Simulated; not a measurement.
Born–Oppenheimer molecular dynamics of C2H8FNSi (13 atoms, charge 0, multiplicity 1). It starts from a relaxed structure.

Method: RKS PBE-D4/STO-3G.

```yaml
ensemble: NVE (Milne-controlled integrator)
time_step: 1 fs
steps_asked: 600
starting_velocities_drawn_for: 1000 K
masses: H 2.014 u
seed: 448137
```

Frames 1 fs apart, positions in Å, forces in eV/Å.

Velocities at 110.0 fs (Å/ps):

```
C 9.75 -1.21 4.16
Si -1.18 -6.62 -1.08
N -6.57 4.02 -5.43
C -0.60 -5.29 0.08
F -1.19 8.21 3.75
H -17.55 -3.15 -8.70
H -0.69 17.05 -6.77
H 18.71 5.26 -19.38
H 2.47 21.45 -1.67
H -9.27 -6.92 6.91
H -8.24 -2.31 7.59
H 15.93 -12.87 6.16
H 17.49 7.15 8.01
```

```xyz
13
Properties=species:S:1:pos:R:3:forces:R:3 time_fs=110.0 energy_less_start_eV=0.792 T=443
C -1.224 1.076 0.956 -1.02 0.03 2.66
Si 0.272 1.124 -0.154 0.39 -2.07 -0.92
N 1.237 -0.453 -0.106 0.27 0.04 0.06
C 0.593 -1.742 -0.638 2.28 0.03 1.25
F 1.320 -2.452 -1.716 -1.22 1.49 1.68
H -1.510 0.022 1.176 0.05 0.21 -0.36
H -1.204 1.545 2.017 0.54 -0.44 -1.87
H -2.089 1.533 0.451 -0.04 0.04 -0.10
H -0.302 1.290 -1.505 0.31 -0.37 0.32
H 1.058 2.293 0.045 0.81 0.49 0.44
H 2.022 -0.612 0.642 -1.50 0.29 -1.27
H 0.387 -2.470 0.217 0.75 -0.05 -0.31
H -0.407 -1.406 -0.865 -1.62 0.31 -1.59
13
Properties=species:S:1:pos:R:3:forces:R:3 time_fs=111.0 energy_less_start_eV=0.765 T=462
C -1.214 1.075 0.961 -1.50 -0.04 2.15
Si 0.271 1.117 -0.155 0.41 -1.84 -0.93
N 1.231 -0.449 -0.112 0.59 -0.26 0.25
C 0.593 -1.747 -0.637 2.56 0.05 1.49
F 1.319 -2.444 -1.712 -1.11 1.36 1.49
H -1.528 0.020 1.167 0.18 0.43 -0.25
H -1.203 1.561 2.006 0.55 -0.49 -1.63
H -2.070 1.539 0.431 0.11 -0.03 0.08
H -0.298 1.310 -1.506 0.29 -0.44 0.34
H 1.051 2.287 0.053 0.86 0.50 0.46
H 2.010 -0.613 0.646 -1.55 0.39 -1.37
H 0.404 -2.483 0.222 0.65 0.13 -0.44
H -0.394 -1.398 -0.860 -2.05 0.26 -1.63
13
Properties=species:S:1:pos:R:3:forces:R:3 time_fs=112.0 energy_less_start_eV=0.680 T=522
C -1.206 1.073 0.968 -1.88 -0.16 1.30
Si 0.270 1.109 -0.157 0.47 -1.51 -0.86
N 1.225 -0.445 -0.117 0.67 -0.51 0.23
C 0.596 -1.752 -0.635 2.28 0.30 1.50
F 1.316 -2.435 -1.707 -0.96 1.20 1.27
H -1.544 0.019 1.156 0.29 0.57 -0.12
H -1.200 1.575 1.987 0.55 -0.42 -1.13
H -2.051 1.544 0.412 0.24 -0.10 0.27
H -0.294 1.329 -1.506 0.26 -0.50 0.33
H 1.047 2.284 0.063 0.83 0.39 0.44
H 1.991 -0.613 0.644 -1.35 0.42 -1.23
H 0.425 -2.495 0.226 0.52 0.27 -0.49
H -0.390 -1.389 -0.864 -1.93 0.04 -1.51
13
Properties=species:S:1:pos:R:3:forces:R:3 time_fs=113.0 energy_less_start_eV=0.572 T=597
C -1.200 1.072 0.976 -2.09 -0.34 0.20
Si 0.269 1.101 -0.158 0.58 -1.08 -0.70
N 1.219 -0.442 -0.122 0.50 -0.68 -0.02
C 0.600 -1.757 -0.632 1.53 0.77 1.29
F 1.314 -2.425 -1.701 -0.76 1.02 1.02
H -1.559 0.021 1.145 0.35 0.61 0.03
H -1.194 1.586 1.963 0.53 -0.22 -0.39
H -2.031 1.548 0.395 0.32 -0.14 0.43
H -0.288 1.344 -1.503 0.21 -0.55 0.27
H 1.048 2.282 0.075 0.72 0.19 0.40
H 1.965 -0.611 0.637 -0.91 0.40 -0.85
H 0.448 -2.506 0.226 0.37 0.36 -0.46
H -0.396 -1.380 -0.875 -1.36 -0.34 -1.23
13
Properties=species:S:1:pos:R:3:forces:R:3 time_fs=114.0 energy_less_start_eV=0.503 T=647
C -1.195 1.070 0.984 -2.12 -0.56 -1.03
Si 0.268 1.093 -0.160 0.70 -0.61 -0.48
N 1.214 -0.439 -0.127 0.10 -0.78 -0.49
C 0.605 -1.761 -0.628 0.56 1.33 0.92
F 1.311 -2.414 -1.695 -0.53 0.82 0.74
H -1.573 0.027 1.134 0.37 0.55 0.21
H -1.185 1.597 1.937 0.50 0.09 0.48
H -2.009 1.552 0.379 0.31 -0.15 0.55
H -0.281 1.358 -1.500 0.15 -0.57 0.19
H 1.052 2.282 0.089 0.57 -0.06 0.33
H 1.935 -0.607 0.625 -0.25 0.32 -0.23
H 0.473 -2.516 0.225 0.21 0.38 -0.35
H -0.407 -1.372 -0.891 -0.58 -0.76 -0.85
13
Properties=species:S:1:pos:R:3:forces:R:3 time_fs=115.0 energy_less_start_eV=0.507 T=643
C -1.192 1.068 0.991 -1.98 -0.73 -2.15
Si 0.268 1.084 -0.163 0.81 -0.13 -0.22
N 1.209 -0.436 -0.133 -0.43 -0.81 -1.08
C 0.611 -1.765 -0.623 -0.39 1.87 0.47
F 1.308 -2.404 -1.689 -0.26 0.62 0.44
H -1.584 0.034 1.124 0.33 0.38 0.39
H -1.175 1.608 1.913 0.47 0.42 1.28
H -1.986 1.556 0.366 0.22 -0.11 0.61
H -0.274 1.369 -1.495 0.09 -0.57 0.07
H 1.059 2.281 0.105 0.40 -0.34 0.25
H 1.904 -0.601 0.612 0.52 0.19 0.54
H 0.499 -2.523 0.222 0.05 0.36 -0.17
H -0.422 -1.368 -0.912 0.17 -1.14 -0.43
13
Properties=species:S:1:pos:R:3:forces:R:3 time_fs=116.0 energy_less_start_eV=0.564 T=603
C -1.190 1.065 0.997 -1.68 -0.71 -2.86
Si 0.268 1.075 -0.165 0.90 0.32 0.06
N 1.203 -0.434 -0.139 -0.88 -0.82 -1.63
C 0.617 -1.766 -0.618 -1.18 2.28 0.03
F 1.304 -2.392 -1.682 0.02 0.40 0.11
H -1.594 0.044 1.115 0.24 0.12 0.56
H -1.161 1.621 1.895 0.43 0.61 1.78
H -1.961 1.559 0.355 0.03 -0.03 0.58
H -0.266 1.376 -1.490 0.02 -0.56 -0.06
H 1.068 2.278 0.122 0.23 -0.60 0.16
H 1.876 -0.594 0.602 1.22 0.05 1.26
H 0.526 -2.529 0.218 -0.10 0.31 0.04
H -0.436 -1.370 -0.935 0.75 -1.39 -0.03
13
Properties=species:S:1:pos:R:3:forces:R:3 time_fs=117.0 energy_less_start_eV=0.620 T=564
C -1.190 1.062 1.000 -1.25 -0.41 -2.98
Si 0.268 1.067 -0.167 0.93 0.74 0.31
N 1.197 -0.433 -0.146 -1.01 -0.86 -1.86
C 0.621 -1.766 -0.613 -1.75 2.50 -0.35
F 1.301 -2.381 -1.675 0.31 0.19 -0.23
H -1.603 0.054 1.110 0.11 -0.20 0.70
H -1.146 1.637 1.886 0.38 0.53 1.80
H -1.937 1.561 0.348 -0.23 0.10 0.48
H -0.258 1.382 -1.486 -0.04 -0.53 -0.20
H 1.078 2.273 0.140 0.08 -0.81 0.07
H 1.853 -0.588 0.598 1.60 -0.02 1.67
H 0.551 -2.533 0.215 -0.24 0.26 0.25
H -0.447 -1.378 -0.958 1.11 -1.50 0.32
13
Properties=species:S:1:pos:R:3:forces:R:3 time_fs=118.0 energy_less_start_eV=0.636 T=552
C -1.190 1.059 1.001 -0.73 0.14 -2.53
Si 0.269 1.058 -0.170 0.91 1.10 0.53
N 1.190 -0.432 -0.155 -0.66 -0.95 -1.57
C 0.624 -1.764 -0.608 -2.13 2.47 -0.62
F 1.298 -2.370 -1.669 0.60 -0.02 -0.57
H -1.611 0.063 1.108 -0.03 -0.50 0.81
H -1.129 1.655 1.885 0.30 0.18 1.36
H -1.913 1.565 0.343 -0.54 0.26 0.33
H -0.250 1.384 -1.482 -0.09 -0.49 -0.32
H 1.089 2.264 0.158 -0.04 -0.95 -0.01
H 1.837 -0.581 0.601 1.51 -0.01 1.57
H 0.576 -2.536 0.212 -0.35 0.25 0.41
H -0.452 -1.393 -0.979 1.26 -1.48 0.62
13
Properties=species:S:1:pos:R:3:forces:R:3 time_fs=119.0 energy_less_start_eV=0.621 T=563
C -1.192 1.055 1.000 -0.20 0.77 -1.75
Si 0.269 1.050 -0.172 0.82 1.40 0.68
N 1.183 -0.432 -0.164 0.07 -1.05 -0.82
C 0.626 -1.760 -0.604 -2.29 2.20 -0.75
F 1.295 -2.358 -1.662 0.89 -0.22 -0.90
H -1.620 0.070 1.109 -0.15 -0.72 0.87
H -1.111 1.674 1.891 0.19 -0.34 0.67
H -1.893 1.569 0.339 -0.84 0.41 0.16
H -0.242 1.385 -1.480 -0.13 -0.44 -0.41
H 1.099 2.250 0.176 -0.11 -1.02 -0.07
H 1.829 -0.574 0.612 1.02 0.07 0.99
H 0.599 -2.538 0.212 -0.45 0.28 0.50
H -0.451 -1.415 -0.997 1.20 -1.34 0.84
13
Properties=species:S:1:pos:R:3:forces:R:3 time_fs=120.0 energy_less_start_eV=0.608 T=572
C -1.193 1.052 0.997 0.23 1.26 -0.92
Si 0.271 1.043 -0.173 0.67 1.62 0.76
N 1.176 -0.433 -0.175 0.96 -1.10 0.16
C 0.626 -1.755 -0.600 -2.25 1.70 -0.74
F 1.293 -2.347 -1.656 1.15 -0.40 -1.21
H -1.629 0.073 1.115 -0.21 -0.76 0.87
H -1.091 1.692 1.899 0.05 -0.86 -0.04
H -1.876 1.575 0.336 -1.09 0.53 0.03
H -0.235 1.383 -1.480 -0.16 -0.39 -0.46
H 1.108 2.231 0.194 -0.14 -1.02 -0.12
H 1.826 -0.567 0.627 0.37 0.15 0.18
H 0.620 -2.538 0.214 -0.54 0.37 0.51
H -0.445 -1.444 -1.012 0.96 -1.11 0.99
13
Properties=species:S:1:pos:R:3:forces:R:3 time_fs=121.0 energy_less_start_eV=0.613 T=569
C -1.194 1.051 0.994 0.46 1.51 -0.24
Si 0.272 1.036 -0.175 0.46 1.76 0.76
N 1.169 -0.434 -0.185 1.76 -1.03 1.09
C 0.624 -1.748 -0.597 -1.98 1.00 -0.59
F 1.291 -2.336 -1.651 1.39 -0.57 -1.47
H -1.639 0.073 1.125 -0.17 -0.59 0.81
H -1.072 1.705 1.908 -0.09 -1.26 -0.61
H -1.864 1.584 0.333 -1.23 0.56 -0.02
H -0.229 1.379 -1.482 -0.16 -0.34 -0.46
H 1.117 2.208 0.211 -0.12 -0.93 -0.16
H 1.824 -0.559 0.643 -0.24 0.19 -0.61
H 0.638 -2.537 0.218 -0.61 0.50 0.45
H -0.434 -1.478 -1.022 0.52 -0.79 1.04
```

Of the whole run (600 fs, mean temperature of the second half 508 K): The conserved energy stayed within 0.18 meV per atom of its start (net change 0.053 meV per atom), so the integration is sound. The temperature averaged 0.51 of the 1000 K drawn at the start: a run that starts near a minimum puts about half its kinetic energy into the potential. A run of 0.6 ps of so small a system gives no equilibrium averages. Limits of this set-up: minimal basis.

The run took 15 min on 1 thread of Arm Neoverse V2, with other jobs on the host, peak memory 0.09 GiB.
